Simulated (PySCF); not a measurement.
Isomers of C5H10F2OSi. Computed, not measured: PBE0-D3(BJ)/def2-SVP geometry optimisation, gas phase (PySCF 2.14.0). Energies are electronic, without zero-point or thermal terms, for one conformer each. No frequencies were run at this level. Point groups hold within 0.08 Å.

Question: Rank from lowest to highest electronic energy at this level (kJ/mol).
A. `[F:1][CH:2]([F:3])[O:4][C@H:5]1[CH2:6][CH2:7][SiH2:8][CH2:9]1` with F1–C2–O4–C5 -89°, C2–O4–C5–C6 69°, O4–C5–C6–C7 63°, C5–C6–C7–Si8 33°, C6–C7–Si8–C9 -7°, C7–Si8–C9–C5 -20°
B. `[F:1][CH:2]([F:3])[C@@H:4]1[CH2:5][O:6][CH2:7][CH2:8][SiH2:9]1` with F1–C2–C4–C5 65°, C2–C4–C5–O6 174°, C4–C5–O6–C7 74°, C5–O6–C7–C8 -72°, O6–C7–C8–Si9 56°
C. `[CH3:1][O:2][C:3]1([CH:4]([F:5])[F:6])[CH2:7][SiH2:8][CH2:9]1` with C1–O2–C3–C4 73°, O2–C3–C4–F5 -72°, O2–C3–C7–Si8 -134°, C3–C7–Si8–C9 13°, C7–Si8–C9–C3 -13°, O2–C3–C9–Si8 139°
D. `[F:1][CH:2]([F:3])[C@H:4]1[CH2:5][SiH2:6][CH2:7][CH2:8][O:9]1` with F1–C2–C4–C5 65°, C2–C4–C5–Si6 174°, C4–C5–Si6–C7 -40°, C5–Si6–C7–C8 40°, Si6–C7–C8–O9 -55°
E. `[CH2:1]=[CH:2][CH2:3][C@@H:4]([O:5][SiH3:6])[CH:7]([F:8])[F:9]` with C1–C2–C3–C4 -121°, C2–C3–C4–O5 -57°, C3–C4–O5–Si6 -161°, C3–C4–C7–F8 61°
F. `[CH3:1][C@@H:2]1[CH2:3][SiH2:4][C@H:5]([F:6])[C@@H:7]([F:8])[O:9]1` with C1–C2–C3–Si4 -177°, C2–C3–Si4–C5 45°, C3–Si4–C5–F6 76°, Si4–C5–C7–F8 -72°

Answer: A (0.0), D (31.7), B (41.8), F (51.3), E (55.2), C (117.3).

As drawn, the highest has a four-membered ring, which the lowest lacks. Neighbours about 10 kJ/mol apart or less (FC(F)[C@H]1C[SiH2]CCO1 and FC(F)[C@@H]1COCC[SiH2]1; FC(F)[C@@H]1COCC[SiH2]1 and C[C@@H]1C[SiH2][C@H](F)[C@@H](F)O1; C[C@@H]1C[SiH2][C@H](F)[C@@H](F)O1 and C=CC[C@@H](O[SiH3])C(F)F) can change places with a better method, another conformer or zero-point energy.

| SMILES | E (Eh) | E rel (kJ/mol) | dipole (D) | point group | A, B, C (MHz) |
| --- | --- | --- | --- | --- | --- |
| FC(F)O[C@H]1CC[SiH2]C1 | -759.91604 | 0.0 | 2.91 | C1 | 2525, 865.9, 798.0 |
| FC(F)[C@H]1C[SiH2]CCO1 | -759.90395 | 31.7 | 2.27 | C1 | 2464, 878.3, 750.9 |
| FC(F)[C@@H]1COCC[SiH2]1 | -759.90012 | 41.8 | 2.25 | C1 | 2330, 950.1, 768.7 |
| C[C@@H]1C[SiH2][C@H](F)[C@@H](F)O1 | -759.89649 | 51.3 | 1.44 | C1 | 1725, 1224, 1004 |
| C=CC[C@@H](O[SiH3])C(F)F | -759.89501 | 55.2 | 1.00 | C1 | 1751, 954.4, 695.3 |
| COC1(C(F)F)C[SiH2]C1 | -759.87135 | 117.3 | 1.08 | C1 | 1853, 1260, 946.0 |

Q: How do the relative energies change in single points at PBE0/pcSseg-1 (no added dispersion term) on the same geometries?

A: 
| SMILES | PBE0-D3(BJ)/def2-SVP (kJ/mol) | PBE0/pcSseg-1 (kJ/mol) | shift |
| --- | --- | --- | --- |
| FC(F)O[C@H]1CC[SiH2]C1 | 0.0 | 0.0 | 0.0 |
| FC(F)[C@H]1C[SiH2]CCO1 | 31.7 | 27.9 | -3.8 |
| FC(F)[C@@H]1COCC[SiH2]1 | 41.8 | 40.1 | -1.7 |
| C[C@@H]1C[SiH2][C@H](F)[C@@H](F)O1 | 51.3 | 44.7 | -6.6 |
| C=CC[C@@H](O[SiH3])C(F)F | 55.2 | 45.4 | -9.8 |
| COC1(C(F)F)C[SiH2]C1 | 117.3 | 115.2 | -2.1 |

Each column counts from its own lowest isomer. The order is unchanged; the largest shift is 9.8 kJ/mol.

Q: As an exercise, what shares would exp(−E/RT) give at 2000 K from these electronic energies alone (no entropy, no degeneracies)?

A: RT = 16.629 kJ/mol: FC(F)O[C@H]1CC[SiH2]C1 76.2 %, FC(F)[C@H]1C[SiH2]CCO1 11.3 %, FC(F)[C@@H]1COCC[SiH2]1 6.2 %, C[C@@H]1C[SiH2][C@H](F)[C@@H](F)O1 3.5 %, C=CC[C@@H](O[SiH3])C(F)F 2.8 %, COC1(C(F)F)C[SiH2]C1 0.1 %.

Wall times with 19 atoms in the input: PBE0/pcSseg-1 NMR shielding (6 runs), 39 s to 2.2 min each; PBE0-D3(BJ)/def2-SVP geometry optimisation (6 runs), 3 to 7.5 min each. They ran on one thread of various Arm Neoverse and Intel Xeon processors. Each time covers all that its run computed. The hosts were shared with other jobs.
